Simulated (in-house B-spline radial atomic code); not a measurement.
Rb²²⁺. Computed with a B-spline radial atomic code. Model: all-electron spherical atom, spin shells full or empty, radial basis limit, no spin-orbit coupling: exact exchange with a local potential (Slater, KLI or optimised effective potential, whose far tail is KLI's), no correlation.

Exchange potential has not reached -1/r at the last radius.

The run also made RPA and GW results, which its time includes.

The Slater potential averages the orbital exchange potentials with the orbital densities as weights, KLI adds orbital constants, and the optimised effective potential minimises the exact-exchange energy among local potentials. So their energies lie above Hartree-Fock in the order OEP, KLI, Slater. All fall off as −1/r, unlike LDA and GGA exchange.

Command:
```bash
python run_gw.py task.json out
```
Settings (lengths in bohr, energies in hartree):
```
Z                      37
electrons              15
configuration          [Ne] 3s2 3p3
hamiltonian            nr
method                 oep
lmax                   9
spin_polarised         True
box_radius             3.81
intervals              64
```

Run time, properties included: 3.8 s on 1 thread of Arm Neoverse N1, with other jobs on the host.

Given: hamiltonian non-relativistic; mean-field start exchange-only OEP.

Computed: energy above Hartree-Fock 4.7636 millihartree; virial ratio -E/T less 1 0.

```csv
radius (bohr),r times exchange potential up (hartree bohr),r times exchange potential down (hartree bohr)
0.00135,-0.041639,-0.041234
0.00162,-0.04993,-0.049443
0.00195,-0.060032,-0.059446
0.00234,-0.071929,-0.071222
0.00281,-0.086184,-0.085335
0.00338,-0.10333,-0.1023
0.00406,-0.12356,-0.12232
0.00487,-0.14728,-0.14578
0.00585,-0.17537,-0.17355
0.00703,-0.20817,-0.20598
0.00844,-0.24578,-0.24313
0.0101,-0.28767,-0.28445
0.0122,-0.33669,-0.33277
0.0146,?,?
0.0176,-0.44174,-0.43595
0.0211,-0.4937,-0.4868
0.0253,-0.54016,-0.53201
0.0304,-0.57466,-0.56536
0.0365,-0.58842,-0.57731
0.0439,-0.57605,-0.55987
0.0527,-0.55419,-0.52344
0.0633,-0.57848,-0.52372
0.076,-0.68573,-0.61799
0.0913,-0.83322,-0.76428
0.11,-0.96689,-0.89709
0.132,-1.0595,-0.99032
0.158,-1.0995,-1.0356
0.19,-1.043,-1.0216
0.228,-0.85484,-0.92489
0.274,-0.83207,-0.73634
0.329,-1.1346,-0.6962
0.395,-1.3357,-0.87221
0.474,-1.4187,-0.95744
0.57,?,?
0.684,-1.3549,-0.99748
0.822,-1.2705,-0.99787
0.987,-1.1873,-1.0013
```

(1) What belongs in the row 0.0146?

(2) What belongs in the row 0.57?

```json
{"occupied": "1s up", "level (hartree)": "-578.27", "Hartree-Fock level (hartree)": "-586.82"}
{"occupied": "1s down", "level (hartree)": "-577.81", "Hartree-Fock level (hartree)": "-586.52"}
{"occupied": "2s up", "level (hartree)": "?", "Hartree-Fock level (hartree)": "?"}
{"occupied": "2s down", "level (hartree)": "-106.35", "Hartree-Fock level (hartree)": "-108.94"}
{"occupied": "2p up", "level (hartree)": "-100.45", "Hartree-Fock level (hartree)": "-102.3"}
{"occupied": "2p down", "level (hartree)": "-100", "Hartree-Fock level (hartree)": "-101.92"}
{"occupied": "3s up", "level (hartree)": "-39.578", "Hartree-Fock level (hartree)": "-40.017"}
{"occupied": "3s down", "level (hartree)": "?", "Hartree-Fock level (hartree)": "?"}
{"occupied": "3p up", "level (hartree)": "-37.374", "Hartree-Fock level (hartree)": "-37.373"}
```

(3) What belongs in the row 2s up?

(4) What belongs in the row 3s down?

```
  empty  level (hartree)
3p down          -36.487
  3d up          -33.938
3d down          -33.186
  4s up                ?
4s down          -20.057
  4p up          -19.518
4p down          -19.167
  4d up                ?
4d down          -17.914
  4f up           -17.37
4f down           -16.85
```

(5) What belongs in the row 4s up?

(6) What belongs in the row 4d up?

Results:

(1) r times exchange potential up (hartree bohr): -0.38717; r times exchange potential down (hartree bohr): -0.38239.

(2) r times exchange potential up (hartree bohr): -1.4166; r times exchange potential down (hartree bohr): -0.98677.

(3) level (hartree): -106.7; Hartree-Fock level (hartree): -109.15.

(4) level (hartree): -38.691; Hartree-Fock level (hartree): -38.691.

(5) level (hartree): -20.416.

(6) level (hartree): -18.231.

The highest level, 3p up, differs from Hartree-Fock by -0.012 eV and the deepest, 1s up, by +233 eV: a local potential can match the highest level but can't give each shell its own exchange.
